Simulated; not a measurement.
Np24+, 69 electrons, occupied as [Xe] 4f14 5d1. Method: scalar-relativistic Kohn-Sham, PBE, spin-polarised, spherical densities, finite nucleus; open shells are filled with parallel spins first (spin-orbit coupling, left out, can overturn this in heavy ions); Fermi nuclear charge, rms radius 5.7436 fm; computed with a radial shooting solver on a logarithmic mesh with Libxc functionals.

Radial electron density D(r) = 4 pi r^2 rho(r):

| r (bohr) | D(r) (e/bohr) | spin D(r) |
|---|---|---|
| 0.002148 | 57.90 | -0.000234 |
| 0.002461 | 66.64 | -0.000265 |
| 0.00282 | 76.03 | -0.000298 |
| 0.003256 | 86.48 | -0.000333 |
| 0.003731 | 96.53 | -0.000364 |
| 0.004274 | 106.4 | -0.000392 |
| 0.004936 | 116.1 | -0.000417 |
| 0.005656 | 123.9 | -0.000433 |
| 0.006479 | 130.0 | -0.000440 |
| 0.007423 | 133.7 | -0.000437 |
| 0.008573 | 134.8 | -0.000419 |
| 0.009822 | 133.2 | -0.000378 |
| 0.01125 | 129.4 | -0.000290 |
| 0.013 | 124.3 | -0.0000865 |
| 0.01489 | 120.0 | 0.000334 |
| 0.01706 | 118.3 | 0.00122 |
| 0.01954 | 120.9 | 0.00301 |
| 0.02257 | 129.4 | 0.00675 |
| 0.02586 | 142.6 | 0.0133 |
| 0.02963 | 158.4 | 0.0248 |
| 0.03421 | 173.8 | 0.0450 |
| 0.0392 | 182.2 | 0.0746 |
| 0.04491 | 181.4 | 0.117 |
| 0.05145 | 171.7 | 0.172 |
| 0.05942 | 156.5 | 0.241 |
| 0.06808 | 145.5 | 0.302 |
| 0.07799 | 144.6 | 0.343 |
| 0.09007 | 155.6 | 0.337 |
| 0.1032 | 169.9 | 0.272 |
| 0.1182 | 176.3 | 0.157 |
| 0.1355 | 166.4 | 0.0384 |
| 0.1564 | 141.3 | -0.00682 |
| 0.1792 | 117.4 | 0.0930 |
| 0.2053 | 107.3 | 0.324 |
| 0.2371 | 113.8 | 0.587 |
| 0.2717 | 123.8 | 0.670 |
| 0.3113 | 122.4 | 0.497 |
| 0.3566 | 104.6 | 0.172 |
| 0.4118 | 76.51 | -0.0167 |
| 0.4718 | 53.27 | 0.229 |
| 0.5406 | 38.68 | 0.884 |
| 0.6243 | 29.65 | 1.65 |
| 0.7153 | 22.18 | 1.98 |
| 0.8195 | 14.19 | 1.74 |
| 0.9388 | 7.236 | 1.15 |
| 1.084 | 2.658 | 0.547 |
| 1.242 | 0.7618 | 0.199 |
| 1.423 | 0.1569 | 0.0521 |
| 1.644 | 0.01971 | 0.00836 |
| 1.883 | 0.001827 | 0.000960 |
| 2.157 | 0.0001077 | 0.0000684 |

D(r) has 4 maxima, at r = 0.00844, 0.0415, 0.117, 0.287 bohr, and minima at 0.0169, 0.0737, 0.207 bohr, inside which lie 1.83, 10.82, 30.20 electrons.

Timing: the calculation behind this took 0.28 s (wall time) on one thread (processor not recorded).
